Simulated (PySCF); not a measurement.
Trends in electronic spectra. Computed with TDDFT B3LYP/def2-SVPD, vertical, gas phase, core orbitals frozen in the response in PySCF. Geometries: GFN2-xTB; one conformer of each isolated species. Triplets are in the Tamm–Dancoff approximation. Ions are computed without counter-ions or solvent.

Question: Rank by computed HOMO energy, lowest first.
A. `C=CO[SiH2]OC[SiH3]`
B. `C=C[SiH2]P[SiH2]SC`
C. `C1=C[PH+]2C=CC1C=C2`
D. `O=[P@H]1C[C@@H]([SiH3])C1`
E. `O([SiH3])[Si@@H](Cl)C[SiH3]`
F. `[SiH3]O[SiH2][SiH2]CCl`

Answer: C (-11.58 eV), E (-8.20 eV), F (-7.80 eV), D (-7.50 eV), A (-6.84 eV), B (-6.51 eV).

| SMILES | HOMO (eV) | f (S1) | first f ≥ 0.01 (nm) | S1 (eV) | T1 (eV) | S1 mainly |
| --- | --- | --- | --- | --- | --- | --- |
| C1=C[PH+]2C=CC1C=C2 | -11.58 | 0.000 | 194 | 4.55 | 3.48 | H→L/L+1 (98%) |
| [SiH3]C[Si@H](Cl)O[SiH3] | -8.20 | 0.001 | 166 | 7.05 | 6.84 | H→L (93%) |
| [SiH3]O[SiH2][SiH2]CCl | -7.80 | 0.012 | 211 | 5.88 | 5.38 | H→L (91%) |
| O=[P@H]1C[C@@H]([SiH3])C1 | -7.50 | 0.019 | 188 | 6.58 | 6.36 | H→L (93%) |
| C=CO[SiH2]OC[SiH3] | -6.84 | 0.002 | 194 | 5.92 | 4.49 | H→L (88%) |
| C=C[SiH2]P[SiH2]SC | -6.51 | 0.021 | 257 | 4.82 | 4.33 | H→L (75%) |

H and L stand for HOMO and LUMO. A slash joins orbitals within 0.01 eV of each other, whose weights are summed (≥ marks a lower bound).

- `C1=C[PH+]2C=CC1C=C2`: Löwdin shares by element: HOMO carbon 65% or more (atoms not listed hold the other 35%); LUMO (one of a set within 0.03 eV) carbon 50% or more, phosphorus 13% (atoms not listed hold the other 38%).
- `[SiH3]C[Si@H](Cl)O[SiH3]`: Löwdin shares by element: HOMO carbon 22%, chlorine 22%, silicon 14% or more, oxygen 12% (atoms not listed hold the other 30%); LUMO silicon 46%, hydrogen 9% or more (atoms not listed hold the other 44%).
- `[SiH3]O[SiH2][SiH2]CCl`: Löwdin shares by element: HOMO chlorine 22%, silicon 16% or more, oxygen 16%, carbon 15% (atoms not listed hold the other 30%); LUMO silicon 52% or more, hydrogen 15% or more (atoms not listed hold the other 33%).
- `O=[P@H]1C[C@@H]([SiH3])C1`: Löwdin shares by element: HOMO oxygen 46%, phosphorus 15%, carbon 8% or more, hydrogen 8% or more (atoms not listed hold the other 23%); LUMO silicon 30%, hydrogen 16% or more, carbon 8% or more (atoms not listed hold the other 45%).
- `C=CO[SiH2]OC[SiH3]`: Löwdin shares by element: HOMO carbon 64% or more, oxygen 22% or more, hydrogen 4% or more; LUMO silicon 31%, carbon 13% or more, hydrogen 8% or more (atoms not listed hold the other 48%).
- `C=C[SiH2]P[SiH2]SC`: Löwdin shares by element: HOMO sulfur 64%, carbon 9% or more, silicon 9% or more, phosphorus 8%; LUMO carbon 57% or more, silicon 9% or more, phosphorus 7% (atoms not listed hold the other 27%).

Run times: 6 timed runs behind this (TDDFT B3LYP/def2-SVPD; inputs of 15 to 18 atoms) took 34 to 98 s of wall time each (median 67 s), on one thread of various Arm Neoverse processors. The hosts were shared, so the times are rough.
